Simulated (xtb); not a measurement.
F2O2W, charge -1, doublet, at a GFN2-xTB geometry (such geometries of metal compounds can be far from the true shape) (the multiplicity is a formal guess); GFN2-xTB with ALPB(water) run with xtb.

A correct input:

xtb was given this input:
```
$ xtb mol.xyz --gfn 2 --chrg -1 --uhf 1 --alpb water --json

# file mol.xyz
5

W      0.12437238    -0.02668928     0.04204265
O      1.37443193    -0.37267944    -1.05924020
O      0.51529214    -0.03283966     1.69803959
F     -1.06914879     1.50648899    -0.51881320
F     -1.63322329    -0.92658236    -0.39469247
```

It converges to -20.48002 Eh.

Edit:
```diff
-W      0.12437238    -0.02668928     0.04204265
-O      1.37443193    -0.37267944    -1.05924020
-O      0.51529214    -0.03283966     1.69803959
-F     -1.06914879     1.50648899    -0.51881320
-F     -1.63322329    -0.92658236    -0.39469247
+W     0.23502974   -0.05043543    0.07944909
+O     2.59729992   -0.70426207   -2.00167388
+O     0.97376102   -0.06205796    3.20882977
+F    -2.02039840    2.84685160   -0.98041486
+F    -3.08634472   -1.75098689   -0.74586067
```

Task: What does the program do after this edit?

Result: Coordinates in bohr were typed where the program reads ångström. The run doesn't converge: `-1- scf: Self consistent charge iterator did not converge`.

Edit:
```diff
-$ xtb mol.xyz --gfn 2 --chrg -1 --uhf 1 --alpb water --json
+$ xtb mol.xyz --gfn 2 --chrg -1 --uhf 2 --alpb water --json
```

Task: What happens when this is run?

Result: --uhf was given the multiplicity, not the number of unpaired electrons. The program accepts it and gives the same energy as the correct input, -20.48002 Eh, so here the slip does no harm.

Edit:
```diff
-$ xtb mol.xyz --gfn 2 --chrg -1 --uhf 1 --alpb water --json
+$ xtb mol.xyz --gfn 2 --chrg -1 --uhf 1 --alpb water --iterations 3 --json
```

Task: Predict the outcome of the edited job.

Result: --iterations 3 is too few SCF cycles. The run doesn't converge: `-1- scf: Self consistent charge iterator did not converge`.

Edit:
```diff
-O      1.37443193    -0.37267944    -1.05924020
+O     1.37443193   -0.37267944
```

Task: What happens when this is run?

Result: The z coordinate of atom 2 was lost. The program stops before any SCF cycle: `-1- Error: Could not parse coordinates from xyz file`.
